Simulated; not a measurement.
P+, 14 electrons, occupied as [Ne] 3s2 4p2 (not the ground configuration).

Method: non-relativistic Kohn-Sham, PBEsol, spin-polarised, spherical densities, point nucleus; open shells are filled with parallel spins first; computed with a radial shooting solver on a logarithmic mesh with Libxc functionals.

Energy parts (eV):
| part | energy |
|---|---|
| total | -9228.012 |
| kinetic | 9214.920 |
| electron-nucleus | -21691.014 |
| Hartree | 3837.591 |
| exchange-correlation | -589.508 |

Orbitals (lengths in bohr, moments of r in powers of bohr; <r^-3> diverges for s and p1/2; r(max) is where P^2 peaks):
| orbital | occ. | eigenvalue (eV) | <r^4> | <1/r> | r(max) | <r^-3> |
|---|---|---|---|---|---|---|
| 1s up | 1 | -2099.866 | 0.0005481 | 14.55 | 0.06811 | - |
| 1s down | 1 | -2099.801 | 0.0005481 | 14.55 | 0.06811 | - |
| 2s up | 1 | -197.4924 | 0.1916 | 2.808 | 0.4207 | - |
| 2s down | 1 | -197.4196 | 0.1913 | 2.808 | 0.4207 | - |
| 2p up | 3 | -149.3073 | 0.1887 | 2.711 | 0.3541 | 63.00 |
| 2p down | 3 | -149.2121 | 0.1882 | 2.711 | 0.3542 | 63.01 |
| 3s up | 1 | -33.0700 | 17.11 | 0.8127 | 1.485 | - |
| 3s down | 1 | -32.8038 | 17.38 | 0.8077 | 1.490 | - |
| 3p up | 0 | -23.1001 | 29.29 | 0.7169 | 1.615 | 6.178 |
| 3p down | 0 | -22.9040 | 28.86 | 0.7121 | 1.626 | 6.070 |
| 3d up | 0 | -10.3098 | 125.3 | 0.4873 | 1.925 | 0.2809 |
| 3d down | 0 | -10.0221 | 89.44 | 0.5038 | 1.938 | 0.2969 |
| 4s up | 0 | -9.2811 | 607.6 | 0.3044 | 4.019 | - |
| 4p up | 2 | -6.9634 | 997.9 | 0.2738 | 4.575 | 1.122 |
| 4f up | 0 | -2.3660 | 4315 | 0.1694 | 5.665 | 0.007912 |

The highest occupied level is 4p up at -6.963 eV. The configuration is held as typed, so some empty levels lie below it. Summed over all electrons, <r^2> = 61.95 bohr^2, which gives a Langevin (diamagnetic) susceptibility term of -49.1 x 10^-6 cm^3/mol. The spin density at the nucleus is 0.0827 e/bohr^3 (1s -0.0357, 2s 0.0003, 3s 0.1182), a Fermi contact field of 4.34 T. The density falls to 0.001 e/bohr^3 at r = 5.73 bohr.

The calculation behind this took 0.11 s of wall time on one thread (processor not recorded).
